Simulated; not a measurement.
The protactinium ion Pa84+, configuration [He] 2s2 2p3. All-electron calculation, scalar-relativistic Kohn-Sham, PBE, spin-unpolarised, spherical densities, point nucleus. Program: a radial shooting solver on a logarithmic mesh with Libxc functionals.

Radial electron density D(r) = 4 pi r^2 rho(r):

| r (bohr) | D(r) (e/bohr) |
|---|---|
| 0.001287 | 28.25 |
| 0.001598 | 36.82 |
| 0.001967 | 46.89 |
| 0.002442 | 59.26 |
| 0.003006 | 72.77 |
| 0.003731 | 87.76 |
| 0.004593 | 101.9 |
| 0.005701 | 114.5 |
| 0.007019 | 122.3 |
| 0.008711 | 123.7 |
| 0.01081 | 117.2 |
| 0.01331 | 104.4 |
| 0.01652 | 88.59 |
| 0.02034 | 77.06 |
| 0.02525 | 74.50 |
| 0.03108 | 81.41 |
| 0.03858 | 90.90 |
| 0.0475 | 91.09 |
| 0.05895 | 75.08 |
| 0.07258 | 48.69 |
| 0.09007 | 22.67 |
| 0.1109 | 7.517 |
| 0.1376 | 1.501 |
| 0.1708 | 0.1679 |
| 0.2103 | 0.01041 |
| 0.261 | 0.0002468 |

D(r) has 2 maxima, at r = 0.00817, 0.0431 bohr, and minima at 0.0239 bohr, inside which lie 2.15 electrons.

Timing: the run behind this took 0.05 s on one thread (processor not recorded).
